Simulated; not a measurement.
The gradient vanishes at this geometry of [GaH3(SiH3)]− (point group C3v).

```xyz
8

Ga     0.0000     0.0000    -1.3052
Si     0.0000     0.0000     1.1614
H     -1.3591     0.0000     1.8446
H      0.6796    -1.1771     1.8446
H      0.6796     1.1771     1.8446
H      1.5420     0.0000    -1.7966
H     -0.7710     1.3355    -1.7965
H     -0.7710    -1.3355    -1.7965
```
Charge -1, spin multiplicity 1.

A frequency calculation with PBE/def2-TZVPD, restricted follows. What does it show?

Minimum. Modes (cm⁻¹): 116, 276, 291, 291, 508, 508, 664, 725, 725, 852, 920, 920, 1706, 1706, 1735, 2019, 2019, 2027.
